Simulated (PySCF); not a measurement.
**Heavy-atom effects in SMILES [H][Sn]([Br])([Br])[Br], Br$_{3}$HSn**

Geometry:
```tsv
atom	x (Å)	y (Å)	z (Å)
Sn1	0.003	-0.022	0.197
H2	-0.095	-0.041	1.898
Br3	2.350	-0.023	-0.565
Br4	-1.087	1.963	-0.783
Br5	-1.097	-1.987	-0.809
```

Calculated values (PySCF 2.14.0): GIAO shieldings, PBE0/pcJ-1 (dyall-v2z on Br, dyall-v2z on Sn), no solvent, finite nuclei, PBE0-D3(BJ)/def2-SVP geometry.

Equivalent atoms are averaged.

Isotropic shieldings, without relativity:
```json
{"atoms": "Sn1", "σ (ppm)": "2475"}
{"atoms": "Br3/Br4/Br5", "σ (ppm)": "2489"}
{"atoms": "H2", "σ (ppm)": "24.88"}
```

(1) How do these values change with scalar relativity and with spin–orbit coupling?

(2) How much does spin–orbit coupling lower the total energy, and what happens to the HOMO–LUMO gap?

## Answers

(1) 
```tsv
atoms	place against the nearest atom past Zn	scalar change	spin change	σ, full (ppm)
Sn1	itself	-95	+1426	3806
Br3/Br4/Br5	itself	-156	+352	2685
H2	bonded	-0.77	-0.85	23.27
```

Scalar change: spin-free X2C less non-relativistic. Spin change: spin–orbit X2C less spin-free X2C; at a heavy nucleus it also holds the spin-dependent field terms, which shield all compounds of the element alike (a few ppm at F already). At H2 (bonded): deshielded by 0.85 ppm, so its chemical shift rises against a spin-free estimate.

(2) With screened-nuclear spin–orbit coupling the energy falls by 29.1 eV, nearly all of it in the cores of the heavy atoms; the gap goes from 5.89 to 5.82 eV.

Timing: 3 timed runs behind this (inputs of 5 atoms) took 6.1 to 25 min of wall time each, on one thread of Arm Neoverse N1. The hosts were shared, so the times are rough.
